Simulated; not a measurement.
Computed with an electronic-structure code on PBE0-D4/def2-TZVP structures; ΔE is electronic, products minus reactants. CBS: MP2 limit from def2 TZ/QZ plus the TZ coupled-cluster correction, frozen cores. This one scheme is used for every species. Functionals use def2-TZVPP. B3LYP here is the variant with VWN-RPA as its local correlation; programs differ in this. For As outer-core shells are correlated without core-valence functions, which leaves a few kJ/mol of doubt a bond. Scalar relativity is left out up to krypton. Each species was taken in one conformer, which may not be the lowest.

Reaction (substitution at a C–As bond): `O[SiH2]C[AsH2]` + NH₃ → `NC[SiH2]O` + arsine

```csv
level,ΔE (kJ/mol)
B3LYP-D4,61.0
PBE,59.2
PBE0,60.0
SCS-MP2/def2-TZVPP,70.0
HF/def2-QZVPP,54.5
HF/CBS(def2),54.5
MP2/CBS(def2),77.9
CCSD/CBS(def2),67.3
```

(1) What does CCSD(T)/CBS give? (An estimate is asked.)

Largest T1 diagnostic among the species: 0.011.

## Answers

(1) The program gave: +69.4 kJ/mol. The listed levels differ from it by -8.4, -10.2, -9.4, 0.6, -14.9, -14.9, 8.5, -2.1 kJ/mol.

In def2-TZVPP, CCSD(T) changes the Hartree–Fock value by +13.3 kJ/mol (the triples alone add +2.1 kJ/mol) and MP2 changes it by +21.7 kJ/mol. The D4 term adds +4.8 kJ/mol with B3LYP and +2.7 kJ/mol with PBE0; it sums over pairs of atoms, weighted by their polarisabilities, and B3LYP, whose exchange is more repulsive, gets the larger term.

CCSD(T)/CBS has its own doubt, a few kJ/mol and more with outer-core shells, so smaller differences from it don't rank the levels.

Wall-clock times of runs on species here (4 to 11 atoms): PBE0-D4/def2-TZVPP single point (4 runs), 0.35 to 3.3 s each; CCSD(T)/def2-TZVPP single point (4 runs), 0.95 s to 6.1 min each. They ran on 2 to 4 threads of AMD EPYC 7R13 or Arm Neoverse V2 (where recorded). Some hosts were shared with other jobs. The program was a development build.
